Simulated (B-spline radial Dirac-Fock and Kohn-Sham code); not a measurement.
**Scattering functions of Db⁸³⁺**

System: the Db⁸³⁺ ion, configuration [Ar] 3d4 (predicted ground configuration).

The computed values come from an atomic code on a B-spline grid: Dirac-Fock densities. f₀ is the Fourier transform of the spherical electron density, S the Waller-Hartree incoherent function, and s = sin θ/λ. The electron scattering factor follows from the Mott-Bethe formula f_e = 0.023934 Å⁻¹·(Z − f₀)/s².

| s (Å⁻¹) | f₀ | S | f_e (Å) |
| --- | --- | --- | --- |
| 0 | 22.000 | 0.000 | – |
| 0.05 | 21.996 | 0.004 | 794.645 |
| 0.1 | 21.985 | 0.015 | 198.689 |
| 0.15 | 21.966 | 0.034 | 88.326 |
| 0.2 | 21.939 | 0.060 | 49.699 |
| 0.25 | 21.905 | 0.093 | 31.821 |
| 0.3 | 21.864 | 0.134 | 22.109 |
| 0.35 | 21.815 | 0.182 | 16.253 |
| 0.4 | 21.759 | 0.237 | 12.452 |
| 0.45 | 21.695 | 0.298 | 9.846 |
| 0.5 | 21.625 | 0.367 | 7.982 |
| 0.6 | 21.463 | 0.524 | 5.554 |
| 0.7 | 21.274 | 0.707 | 4.090 |
| 0.8 | 21.058 | 0.913 | 3.139 |
| 0.9 | 20.818 | 1.142 | 2.487 |
| 1 | 20.555 | 1.391 | 2.021 |
| 1.1 | 20.269 | 1.658 | 1.676 |
| 1.2 | 19.963 | 1.942 | 1.413 |
| 1.4 | 19.297 | 2.551 | 1.047 |
| 1.6 | 18.571 | 3.202 | 0.808 |
| 1.8 | 17.798 | 3.880 | 0.644 |
| 2 | 16.993 | 4.573 | 0.527 |
| 2.5 | 14.932 | 6.291 | 0.345 |
| 3 | 12.949 | 7.899 | 0.245 |
| 3.5 | 11.176 | 9.340 | 0.183 |
| 4 | 9.684 | 10.600 | 0.143 |
| 5 | 7.558 | 12.632 | 0.093 |
| 6 | 6.310 | 14.153 | 0.066 |

f₀ starts at the number of electrons, 22, and has fallen to half at s ≈ 3.56 Å⁻¹. The sum of ⟨r²⟩ over the electrons is 0.2062 bohr². For an ion f_e diverges as s goes to zero, because of the net charge.
